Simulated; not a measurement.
A nudged elastic band was laid between two geometries of BH3O + CH4O (11 atoms, charge 0, multiplicity 1).

The calculation used an electronic-structure code, RHF/def2-SVP.

```json
{
  "movable images": "7",
  "climbing image": "yes",
  "spring": "5.0 eV/Å²",
  "optimiser": "quadratic models (default)",
  "start path": "through a guess of the saddle point",
  "force threshold": "0.05 eV/Å",
  "iteration limit": "60",
  "end points": "relaxed"
}
```

Image 0:

```xyz
11
Properties=species:S:1:pos:R:3
B 0.003 -0.536 0.135
O -0.854 -1.050 1.042
H -1.759 -1.016 0.777
H 1.172 -0.573 0.400
H -0.391 -0.140 -0.928
O -0.224 1.839 1.524
C 0.876 2.618 1.877
H 1.770 2.012 2.054
H 1.083 3.296 1.051
H 0.681 3.219 2.770
H -0.418 1.214 2.206
```

Image 8:

```xyz
11
Properties=species:S:1:pos:R:3
B 0.514 0.553 0.083
O -1.293 -0.560 2.017
H -1.767 -1.165 1.466
H 1.519 -0.038 0.377
H -0.234 0.138 -0.760
O 0.228 1.740 0.633
C 1.003 2.352 1.622
H 1.939 1.816 1.785
H 1.224 3.376 1.321
H 0.446 2.378 2.560
H -1.639 0.295 1.805
```

What changes between the two ends?

Bonds broken: B1–O2, O6–H11. Bonds formed: B1–O6, O2–H11. BH3O + CH4O becomes CH5BO + H2O.

What energy profile does the band end with?

The run converged. The highest image is number 4 of 0 to 8, 26.9 kcal/mol above the first end and 26.2 kcal/mol above the last; the last end lies 0.8 kcal/mol above the first. A vibrational analysis at the climbing image gives one clearly imaginary mode, 1767i cm⁻¹: a first-order saddle point. The orbitals stay closed-shell, which can raise the energy where a bond breaks towards radicals; this wasn't checked here.

```tsv
image	path coordinate (Å)	energy (kcal/mol)	B1–O2 (Å)	O6–H11 (Å)	B1–O6 (Å)
0	0.00	0.0	1.35	0.94	2.76
1	0.59	0.1	1.35	0.94	2.60
2	1.17	1.3	1.36	0.95	2.25
3	1.76	6.4	1.42	0.96	1.79
4	2.35	26.9	1.56	1.20	1.55
5	3.33	3.7	2.32	2.14	1.36
6	4.31	1.0	2.84	2.50	1.34
7	5.29	0.9	2.84	2.64	1.34
8	6.27	0.8	2.87	2.64	1.34
```

What is the geometry of the highest image?


```xyz
11
Properties=species:S:1:pos:R:3
B 0.178 0.179 0.406
O -0.747 -0.550 1.432
H -1.547 -0.897 1.064
H 1.335 -0.122 0.559
H -0.278 0.142 -0.711
O -0.174 1.496 1.145
C 0.793 2.333 1.714
H 1.453 1.781 2.386
H 1.393 2.786 0.927
H 0.291 3.124 2.270
H -0.757 0.610 1.716
```

What are the harmonic wavenumbers there?

1767i, 129, 171, 321, 563, 689, 751, 808, 883, 975, 1127, 1245, 1270, 1283, 1319, 1331, 1543, 1606, 1606, 1616, 2140, 2623, 2692, 3189, 3280, 3298, 4182 cm⁻¹.

Time of the run: 2.9 min on 1 thread of Arm Neoverse V2 (shared host), peak memory 0.15 GiB.
